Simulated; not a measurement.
Species: the tellurium ion Te2+. Configuration: [Kr] 4d8 5s2 5p2 4f2 (not the ground configuration).

All-electron calculation, scalar-relativistic Kohn-Sham, PBEsol, spin-polarised, spherical densities, finite nucleus; open shells are filled with parallel spins first (spin-orbit coupling, left out, can overturn this in heavy ions); Fermi nuclear charge, rms radius 4.7423 fm. Program: a radial shooting solver on a logarithmic mesh with Libxc functionals.

Energy parts (hartree):
total: -6785.89070
kinetic: 7109.38857
electron-nucleus: -16354.81946
Hartree: 2630.71952
exchange-correlation: -171.17932

Orbitals (lengths in bohr, moments of r in powers of bohr):
| orbital | occ. | eigenvalue (hartree) | <r^4> | <r^2> |
|---|---|---|---|---|
| 1s up | 1 | -1163.169 | 2.875e-06 | 0.001049 |
| 1s down | 1 | -1163.165 | 2.875e-06 | 0.001049 |
| 2s up | 1 | -179.6675 | 0.0004931 | 0.01695 |
| 2s down | 1 | -179.6415 | 0.0004930 | 0.01695 |
| 2p up | 3 | -161.4752 | 0.0003557 | 0.01340 |
| 2p down | 3 | -161.4536 | 0.0003556 | 0.01340 |
| 3s up | 1 | -36.87988 | 0.02142 | 0.1186 |
| 3s down | 1 | -36.86020 | 0.02138 | 0.1186 |
| 3p up | 3 | -30.96762 | 0.02253 | 0.1189 |
| 3p down | 3 | -30.94598 | 0.02248 | 0.1188 |
| 3d up | 5 | -22.03013 | 0.01986 | 0.1042 |
| 3d down | 5 | -22.00233 | 0.01980 | 0.1041 |
| 4s up | 1 | -7.37370 | 0.6174 | 0.6486 |
| 4s down | 1 | -7.27444 | 0.6155 | 0.6476 |
| 4p up | 3 | -5.51792 | 0.8446 | 0.7466 |
| 4p down | 3 | -5.41718 | 0.8408 | 0.7451 |
| 4d up | 5 | -2.79326 | 1.736 | 1.017 |
| 4d down | 3 | -2.68943 | 1.717 | 1.012 |
| 4f up | 2 | -0.31441 | 162.6 | 8.190 |
| 5s up | 1 | -1.47135 | 21.67 | 3.856 |
| 5s down | 1 | -1.35095 | 22.26 | 3.887 |
| 5p up | 2 | -1.03631 | 39.87 | 5.174 |
| 5p down | 0 | -0.91902 | 43.11 | 5.337 |

The highest occupied level is 4f up at -8.556 eV. The configuration is held as typed, so some empty levels lie below it. The electron density at the nucleus is 2.347e+05 e/bohr^3 (large components only). Spin moment in Bohr magnetons: 6. Summed over all electrons, <r^2> = 50.47 bohr^2, which gives a Langevin (diamagnetic) susceptibility term of -40 x 10^-6 cm^3/mol. The density falls to 0.001 e/bohr^3 at r = 4.30 bohr. The spin density at the nucleus is -3.482 e/bohr^3 (1s -0.494, 2s -1.459, 3s -0.255, 4s -0.997, 5s -0.277).

The run behind this took 0.19 s (wall time) on one thread (processor not recorded).
